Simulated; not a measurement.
Results of a calculation; reference values are marked as such.
Db-, 106 electrons, occupied as [Rn] 5f14 6d4 7s2.

Code: a radial shooting solver on a logarithmic mesh with Libxc functionals. Model: scalar-relativistic Kohn-Sham, r2SCAN, spin-polarised, spherical densities, finite nucleus; open shells are filled with parallel spins first (spin-orbit coupling, left out, can overturn this in heavy ions); meta-GGA in the generalised Kohn-Sham scheme; Fermi nuclear charge, rms radius 5.96 fm (estimated from 0.836 A^(1/3) + 0.57 fm); hard spherical wall at 1.5 bohr.

Energy parts (eV):
part                       energy
total                 -1070925.29
kinetic                1360856.88
electron-nucleus      -2826566.85
Hartree                 411631.68
exchange-correlation    -16847.01

Orbitals (lengths in bohr, moments of r in powers of bohr; <r^-3> diverges for s and p1/2; r(90%) holds 90 % of the orbital's charge):
orbital,occ.,eigenvalue (eV),<r^-3>,r(90%)
1s up,1,-161539.5,-,0.0208
1s down,1,-161539.5,-,0.0208
2s up,1,-31726.03,-,0.0730
2s down,1,-31724.72,-,0.0730
2p up,3,-24808.11,85390,0.0743
2p down,3,-24806.93,85390,0.0743
3s up,1,-8184.113,-,0.177
3s down,1,-8183.819,-,0.177
3p up,3,-6314.315,21870,0.192
3p down,3,-6313.951,21870,0.192
3d up,5,-5013.562,2097,0.182
3d down,5,-5012.702,2097,0.182
4s up,1,-2094.042,-,0.368
4s down,1,-2093.199,-,0.368
4p up,3,-1487.622,6125,0.410
4p down,3,-1487.036,6120,0.410
4d up,5,-990.8576,547.2,0.434
4d down,5,-989.9994,547.0,0.433
4f up,7,-504.0876,126.4,0.434
4f down,7,-503.0980,126.5,0.433
5s up,1,-359.5229,-,0.743
5s down,1,-356.7223,-,0.746
5p up,3,-170.7627,1519,0.869
5p down,3,-168.7643,1505,0.870
5d up,5,-3.7681,112.7,1.01
5d down,5,-2.2652,111.8,1.01
5f up,7,154.7873,18.92,1.14
5f down,7,156.7402,19.02,1.13
6s up,1,95.4435,-,1.23
6s down,1,98.9607,-,1.23
6p up,3,177.1313,760.8,1.26
6p down,3,182.4568,779.2,1.26
6d up,4,277.1662,94.89,1.28
6d down,0,283.1503,95.31,1.28
6f up,0,399.5829,29.29,1.29
6f down,0,405.0642,29.06,1.29
7s up,1,478.4587,-,1.32
7s down,1,480.5151,-,1.32
7p up,0,595.8807,1292,1.33
7p down,0,597.7957,1297,1.33
7d up,0,713.3752,144.3,1.33
7d down,0,715.6673,145.6,1.33

The highest occupied level is 7s down at 480.52 eV. The configuration is held as typed, so some empty levels lie below it. Summed over all electrons, <r^2> = 35.51 bohr^2, which gives a Langevin (diamagnetic) susceptibility term of -28.1 x 10^-6 cm^3/mol. The pressure on the wall is 295000 GPa. The spin density at the nucleus is -121.0 e/bohr^3 (1s -3.8, 2s -75.4, 3s 33.6, 4s 104.0, 5s 56.8, 6s -336.2, 7s 100.1). The density falls to 0.001 e/bohr^3 at r = 1.49 bohr. Spin moment in Bohr magnetons: 4.

The run behind this took 0.24 s on one thread (processor not recorded).
